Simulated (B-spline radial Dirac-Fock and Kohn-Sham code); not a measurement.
These are calculated numbers from an atomic code on a B-spline grid; the model is multi-electron Dirac-Fock with separately optimised hole states, Breit and Lamb-shift corrections added in first order. Free atoms and ions in their tabulated ground configurations, energies from the vacuum level.

Q: Order these levels by binding energy, lowest first.
A. At⁶⁺ 3p1/2
B. Fm⁺ 3p3/2
C. Pb⁵⁺ 3p1/2
D. Pt⁴⁺ 3s
E. Te 2p1/2
F. Rf⁺ 3p1/2

A: D (3367.9 eV), C (3629.9 eV), A (4082.6 eV), E (4622.5 eV), B (5426.3 eV), F (7745.6 eV).
